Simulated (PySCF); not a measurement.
**How methods differ on the ionisation energy of Lr⁷²⁺**

Lr⁷²⁺ [Ar] 3d10 4s2 4p1 [4p1/2^1, M_J = 1/2] → Lr⁷³⁺ [Ar] 3d10 4s2, as a difference of total energies. Calculation: PySCF 2.14, in an even-tempered Gaussian basis (15 s from 15 bohr⁻², ratio 2.8; 14 p from 20 bohr⁻², ratio 2.8; 8 d from 35 bohr⁻², ratio 2.8; 4 f from 78 bohr⁻², ratio 3); the two-component X2C-1e Hamiltonian. Correlated levels: [Ne] frozen; the 66 highest virtual spinors dropped. "Screened" scales the spin-orbit matrix elements by Boettger's factors to mimic the two-electron term; Breit and QED terms are absent.

```csv
method,ionisation energy (eV)
GHF (spin-free),5574.0
GMP2 (spin-free),5574.9
GHF (screened spin-orbit),6011.0
GMP2 (screened spin-orbit),6011.5
```

Breit and QED terms and the two-electron picture change are absent.

The spin-free rows lack the spin-orbit shift.

For comparison: 6030 ± 70 eV (theoretical estimate listed by NIST; NIST Atomic Spectra Database, ionization energies).
